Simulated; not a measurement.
`C[AsH]OP`, charge 0, multiplicity 1.

Give a relaxed structure at PBE0-D4/def2-TZVP. (Best estimate.)

The calculation gave: 
Z-matrix (Å, degrees):
```
C
As 1 1.953
H 1 1.092 2 108.8
H 1 1.090 2 109.1 3 -118.8
H 1 1.089 2 110.2 3 120.4
O 2 1.816 1 95.6 3 -161.7
H 2 1.531 1 94.2 3 -66.9
P 6 1.646 2 118.8 1 -134.5
H 8 1.426 6 98.2 2 138.3
H 8 1.427 6 99.0 2 -128.6
```
This is one stationary point; other conformers may exist.

Wall-clock times of runs on this molecule (10 atoms): PBE0-D4/def2-TZVP relaxation, 1.7 min; PBE0-D4/def2-TZVP vibrational analysis, 2.3 min. They ran on 4 threads (processor not recorded). The program was a development build.
